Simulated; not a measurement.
Species: Ts I. Configuration: [Rn] 5f14 6d10 7s2 7p5 (a chosen configuration; the ground configuration is not known).

Method: scalar-relativistic Kohn-Sham, PBEsol, spin-polarised, spherical densities, finite nucleus; open shells are filled with parallel spins first (spin-orbit coupling, left out, can overturn this in heavy ions); Fermi nuclear charge, rms radius 6.13 fm (estimated from 0.836 A^(1/3) + 0.57 fm); hard spherical wall at 1.5 bohr; computed with a radial shooting solver on a logarithmic mesh with Libxc functionals.

Energy parts (eV):
total: -1435477.22
kinetic: 2000491.41
electron-nucleus: -3941447.40
Hartree: 525859.99
exchange-correlation: -20381.23

Orbitals (lengths in bohr, moments of r in powers of bohr):
[
 {"orbital": "1s up", "occ.": "1", "eigenvalue (eV)": "-216940.4", "<r>": "0.008969"},
 {"orbital": "1s down", "occ.": "1", "eigenvalue (eV)": "-216940.2", "<r>": "0.008969"},
 {"orbital": "2s up", "occ.": "1", "eigenvalue (eV)": "-45002.77", "<r>": "0.03775"},
 {"orbital": "2s down", "occ.": "1", "eigenvalue (eV)": "-45002.62", "<r>": "0.03775"},
 {"orbital": "2p up", "occ.": "3", "eigenvalue (eV)": "-32562.23", "<r>": "0.03922"},
 {"orbital": "2p down", "occ.": "3", "eigenvalue (eV)": "-32562.04", "<r>": "0.03922"},
 {"orbital": "3s up", "occ.": "1", "eigenvalue (eV)": "-12031.70", "<r>": "0.09928"},
 {"orbital": "3s down", "occ.": "1", "eigenvalue (eV)": "-12031.55", "<r>": "0.09928"},
 {"orbital": "3p up", "occ.": "3", "eigenvalue (eV)": "-8735.933", "<r>": "0.1106"},
 {"orbital": "3p down", "occ.": "3", "eigenvalue (eV)": "-8735.777", "<r>": "0.1106"},
 {"orbital": "3d up", "occ.": "5", "eigenvalue (eV)": "-6920.315", "<r>": "0.1027"},
 {"orbital": "3d down", "occ.": "5", "eigenvalue (eV)": "-6920.166", "<r>": "0.1027"},
 {"orbital": "4s up", "occ.": "1", "eigenvalue (eV)": "-3366.690", "<r>": "0.2119"},
 {"orbital": "4s down", "occ.": "1", "eigenvalue (eV)": "-3366.488", "<r>": "0.2119"},
 {"orbital": "4p up", "occ.": "3", "eigenvalue (eV)": "-2305.019", "<r>": "0.2422"},
 {"orbital": "4p down", "occ.": "3", "eigenvalue (eV)": "-2304.815", "<r>": "0.2422"},
 {"orbital": "4d up", "occ.": "5", "eigenvalue (eV)": "-1617.276", "<r>": "0.2508"},
 {"orbital": "4d down", "occ.": "5", "eigenvalue (eV)": "-1617.062", "<r>": "0.2508"},
 {"orbital": "4f up", "occ.": "7", "eigenvalue (eV)": "-1001.762", "<r>": "0.2373"},
 {"orbital": "4f down", "occ.": "7", "eigenvalue (eV)": "-1001.557", "<r>": "0.2373"},
 {"orbital": "5s up", "occ.": "1", "eigenvalue (eV)": "-775.5129", "<r>": "0.4176"},
 {"orbital": "5s down", "occ.": "1", "eigenvalue (eV)": "-775.1703", "<r>": "0.4176"},
 {"orbital": "5p up", "occ.": "3", "eigenvalue (eV)": "-424.1599", "<r>": "0.4934"},
 {"orbital": "5p down", "occ.": "3", "eigenvalue (eV)": "-423.8424", "<r>": "0.4933"},
 {"orbital": "5d up", "occ.": "5", "eigenvalue (eV)": "-175.6234", "<r>": "0.5611"},
 {"orbital": "5d down", "occ.": "5", "eigenvalue (eV)": "-175.2754", "<r>": "0.5611"},
 {"orbital": "5f up", "occ.": "7", "eigenvalue (eV)": "46.1322", "<r>": "0.6541"},
 {"orbital": "5f down", "occ.": "7", "eigenvalue (eV)": "46.5259", "<r>": "0.6540"},
 {"orbital": "6s up", "occ.": "1", "eigenvalue (eV)": "-37.4016", "<r>": "0.8201"},
 {"orbital": "6s down", "occ.": "1", "eigenvalue (eV)": "-36.9210", "<r>": "0.8201"},
 {"orbital": "6p up", "occ.": "3", "eigenvalue (eV)": "70.8230", "<r>": "0.9097"},
 {"orbital": "6p down", "occ.": "3", "eigenvalue (eV)": "71.2627", "<r>": "0.9096"},
 {"orbital": "6d up", "occ.": "5", "eigenvalue (eV)": "172.8746", "<r>": "0.9417"},
 {"orbital": "6d down", "occ.": "5", "eigenvalue (eV)": "173.3224", "<r>": "0.9415"},
 {"orbital": "6f up", "occ.": "0", "eigenvalue (eV)": "291.0989", "<r>": "0.9177"},
 {"orbital": "6f down", "occ.": "0", "eigenvalue (eV)": "291.6008", "<r>": "0.9173"},
 {"orbital": "7s up", "occ.": "1", "eigenvalue (eV)": "293.7635", "<r>": "0.9386"},
 {"orbital": "7s down", "occ.": "1", "eigenvalue (eV)": "294.5501", "<r>": "0.9381"},
 {"orbital": "7p up", "occ.": "3", "eigenvalue (eV)": "429.0980", "<r>": "0.9153"},
 {"orbital": "7p down", "occ.": "2", "eigenvalue (eV)": "430.0321", "<r>": "0.9152"},
 {"orbital": "7d up", "occ.": "0", "eigenvalue (eV)": "554.9767", "<r>": "0.8912"},
 {"orbital": "7d down", "occ.": "0", "eigenvalue (eV)": "555.8689", "<r>": "0.8915"}
]

The highest occupied level is 7p down at 430.03 eV. The configuration is held as typed, so some empty levels lie below it. Spin moment in Bohr magnetons: 1. Summed over all electrons, <r^2> = 38.22 bohr^2, which gives a Langevin (diamagnetic) susceptibility term of -30.3 x 10^-6 cm^3/mol. The density falls to 0.001 e/bohr^3 at r = 1.49 bohr.

Timing: the run behind this took 0.35 s of wall time on one thread (processor not recorded).
